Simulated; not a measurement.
ClLi, charge +1, doublet, geometry from GFN2-xTB (such geometries of metal compounds can be far from the true shape) (a state made from the parent by changing its charge; the spin is typed, not shown lowest).

The input:
Input:
```yaml
crystal:
  periodic: [false, false, false]
  atoms:
    - {symbol: Li, position_ang: [-0.00000000, -0.00000000, -1.95078436]}
    - {symbol: Cl, position_ang: [0.00000000, 0.00000000, 0.34425606]}
basis:
  gaussian:
    orbitals: 6-311G__.json
hamiltonian:
  xc: hf
total_charge: 1
magnetization: {spin_polarized: true, initial_magnetization: 1}
```
The basis file holds 6-311G** in the JSON format of the Basis Set Exchange. This run has 45 basis functions, one more than the 44 of 6-311G** with purely spherical d shells.

### Question
What is the computed <S^2> (HF/6-311G**)?

### Answer
0.756

### Question
Predict the total energy from HF/6-311G**.

### Answer
-466.723852 Ha
